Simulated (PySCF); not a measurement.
At(3+) (astatine, charge +3) across methods

[Xe] 4f14 5d10 6s2 6p2, high-spin 3P determinant. Computed with PySCF 2.14 in aug-cc-pVTZ-PP with one added diffuse shell each of d, f type with ECP60MDF (6s5p5d3f, 67 functions), with a scalar-relativistic core potential.

| method | E (hartree) | mean ε 6s α (eV) | mean ε 6s β (eV) | mean ε 6p α (eV) | Σ⟨r²⟩ (bohr²) | ⟨S²⟩ |
| --- | --- | --- | --- | --- | --- | --- |
| LDA | -260.0524 | -48.143 | -46.848 | -33.195 | 40.24 | 2.001 |
| PBE0 | -260.4048 | -49.752 | -47.395 | -34.400 | 40.19 | 2.002 |
| r2SCAN | -260.5111 | -48.464 | -46.297 | -33.501 | 40.14 | 2.003 |
| M06-2X | -260.2931 | -52.251 | -48.316 | -35.914 | 40.07 | 2.004 |
| UHF | -259.38120 | -54.378 | -49.319 | -37.584 | 40.51 | 2.006 |
| BHandHLYP | -260.3039 | -51.387 | -48.491 | -35.484 | 40.30 | 2.002 |
| r2SCAN0 | -260.4571 | -50.236 | -47.452 | -34.725 | 40.16 | 2.003 |
| TPSSh | -260.3247 | -48.649 | -46.581 | -33.633 | 40.22 | 2.001 |

Estimate the same row for PBE.

E (hartree) = -260.4200; mean ε 6s α (eV) = -47.825; mean ε 6s β (eV) = -46.292; mean ε 6p α (eV) = -33.060; Σ⟨r²⟩ (bohr²) = 40.20; ⟨S²⟩ = 2.001.

Energies and moments cover only the electrons outside the core potential. Spin-orbit coupling is strong in this species (close to jj coupling), so the high-spin LS determinant is a model state, not a physical level.
